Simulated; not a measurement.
Results of a calculation; reference values are marked as such.
Og I, 118 electrons, occupied as [Rn] 5f14 6d9.5 7s2 7p6 7d0.5 (fractional occupations, a model configuration).

Level of theory: Dirac Kohn-Sham, HCTH/407, spin-unpolarised, spherical densities, finite nucleus; open shells fill j = l - 1/2 first; Fermi nuclear charge, rms radius 6.14 fm (estimated from 0.836 A^(1/3) + 0.57 fm) (a radial shooting solver on a logarithmic mesh with Libxc functionals).

Energy parts (eV):
| part | energy |
|---|---|
| total | -1492900.32 |
| kinetic | 2280609.99 |
| electron-nucleus | -4271306.62 |
| Hartree | 519760.16 |
| exchange-correlation | -21963.86 |

Orbitals (lengths in bohr, moments of r in powers of bohr; r(max) is where P^2 peaks):
[
 {"orbital": "1s1/2", "occ.": "2", "eigenvalue (eV)": "-221497.3", "<r^4>": "4.401e-08", "r(max)": "0.004511"},
 {"orbital": "2s1/2", "occ.": "2", "eigenvalue (eV)": "-46287.85", "<r^4>": "5.040e-06", "r(max)": "0.03107"},
 {"orbital": "2p1/2", "occ.": "2", "eigenvalue (eV)": "-45413.34", "<r^4>": "2.487e-06", "r(max)": "0.01922"},
 {"orbital": "2p3/2", "occ.": "4", "eigenvalue (eV)": "-30645.63", "<r^4>": "9.215e-06", "r(max)": "0.03246"},
 {"orbital": "3s1/2", "occ.": "2", "eigenvalue (eV)": "-12580.47", "<r^4>": "0.0001849", "r(max)": "0.09048"},
 {"orbital": "3p1/2", "occ.": "2", "eigenvalue (eV)": "-12090.36", "<r^4>": "0.0001448", "r(max)": "0.08143"},
 {"orbital": "3p3/2", "occ.": "4", "eigenvalue (eV)": "-8484.383", "<r^4>": "0.0003702", "r(max)": "0.1069"},
 {"orbital": "3d3/2", "occ.": "4", "eigenvalue (eV)": "-7653.762", "<r^4>": "0.0002196", "r(max)": "0.08031"},
 {"orbital": "3d5/2", "occ.": "6", "eigenvalue (eV)": "-7083.161", "<r^4>": "0.0002747", "r(max)": "0.08630"},
 {"orbital": "4s1/2", "occ.": "2", "eigenvalue (eV)": "-3708.935", "<r^4>": "0.003450", "r(max)": "0.2009"},
 {"orbital": "4p1/2", "occ.": "2", "eigenvalue (eV)": "-3454.322", "<r^4>": "0.003240", "r(max)": "0.1944"},
 {"orbital": "4p3/2", "occ.": "4", "eigenvalue (eV)": "-2407.329", "<r^4>": "0.007189", "r(max)": "0.2404"},
 {"orbital": "4d3/2", "occ.": "4", "eigenvalue (eV)": "-1997.870", "<r^4>": "0.006658", "r(max)": "0.2263"},
 {"orbital": "4d5/2", "occ.": "6", "eigenvalue (eV)": "-1839.633", "<r^4>": "0.007974", "r(max)": "0.2376"},
 {"orbital": "4f5/2", "occ.": "6", "eigenvalue (eV)": "-1304.167", "<r^4>": "0.006228", "r(max)": "0.1925"},
 {"orbital": "4f7/2", "occ.": "8", "eigenvalue (eV)": "-1256.743", "<r^4>": "0.006769", "r(max)": "0.1973"},
 {"orbital": "5s1/2", "occ.": "2", "eigenvalue (eV)": "-1029.679", "<r^4>": "0.04789", "r(max)": "0.3976"},
 {"orbital": "5p1/2", "occ.": "2", "eigenvalue (eV)": "-910.1231", "<r^4>": "0.05066", "r(max)": "0.3985"},
 {"orbital": "5p3/2", "occ.": "4", "eigenvalue (eV)": "-597.6925", "<r^4>": "0.1096", "r(max)": "0.4828"},
 {"orbital": "5d3/2", "occ.": "4", "eigenvalue (eV)": "-420.0892", "<r^4>": "0.1370", "r(max)": "0.4943"},
 {"orbital": "5d5/2", "occ.": "6", "eigenvalue (eV)": "-377.7445", "<r^4>": "0.1645", "r(max)": "0.5167"},
 {"orbital": "5f5/2", "occ.": "6", "eigenvalue (eV)": "-164.1619", "<r^4>": "0.2807", "r(max)": "0.5406"},
 {"orbital": "5f7/2", "occ.": "8", "eigenvalue (eV)": "-154.2841", "<r^4>": "0.3078", "r(max)": "0.5520"},
 {"orbital": "6s1/2", "occ.": "2", "eigenvalue (eV)": "-224.4517", "<r^4>": "0.7146", "r(max)": "0.7694"},
 {"orbital": "6p1/2", "occ.": "2", "eigenvalue (eV)": "-177.2189", "<r^4>": "0.8796", "r(max)": "0.7968"},
 {"orbital": "6p3/2", "occ.": "4", "eigenvalue (eV)": "-101.9991", "<r^4>": "2.141", "r(max)": "0.9804"},
 {"orbital": "6d3/2", "occ.": "4", "eigenvalue (eV)": "-44.0905", "<r^4>": "4.687", "r(max)": "1.112"},
 {"orbital": "6d5/2", "occ.": "5.5", "eigenvalue (eV)": "-36.9187", "<r^4>": "6.049", "r(max)": "1.172"},
 {"orbital": "7s1/2", "occ.": "2", "eigenvalue (eV)": "-30.7121", "<r^4>": "17.98", "r(max)": "1.613"},
 {"orbital": "7p1/2", "occ.": "2", "eigenvalue (eV)": "-17.9315", "<r^4>": "32.58", "r(max)": "1.783"},
 {"orbital": "7p3/2", "occ.": "4", "eigenvalue (eV)": "-7.7764", "<r^4>": "133.8", "r(max)": "2.373"},
 {"orbital": "7d3/2", "occ.": "0.5", "eigenvalue (eV)": "-0.6011", "<r^4>": "19170", "r(max)": "6.570"}
]

The highest occupied level is 7d3/2 at -0.601 eV. The density falls to 0.001 e/bohr^3 at r = 4.78 bohr. The electron density at the nucleus is 6.094e+07 e/bohr^3. Summed over all electrons, <r^2> = 142.0 bohr^2, which gives a Langevin (diamagnetic) susceptibility term of -112 x 10^-6 cm^3/mol.

Empty levels of this run are not shown, since the potential may be unsettled where no density lies.

Cost: the run behind this needed 0.46 s on one thread (processor not recorded).
